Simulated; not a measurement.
Harmonic frequencies (cm⁻¹) at PBE0-D4/def2-TZVP from the program: 83, 105, 273, 325, 356, 391, 489, 539, 627, 699, 878, 1080, 1160, 1228, 1283, 1630, 3158, 3558.

Q: Which molecule is it?
A. `F[C]1=C[NH][Ga]1[Cl]`
B. `[I][Al]1[CH2][CH2]1`
C. `[F][Al]1[CH]=[C]1[SiH3]`
D. `[BH2][GaH][SiH3]`

A: A.

Wall times of runs on species here: PBE0-D4/def2-TZVP vibrational analysis (4 runs), 2.3 to 3.5 min each. They ran on 2 to 4 threads of Arm Neoverse V1 or Arm Neoverse V2. Shared hosts; development build.
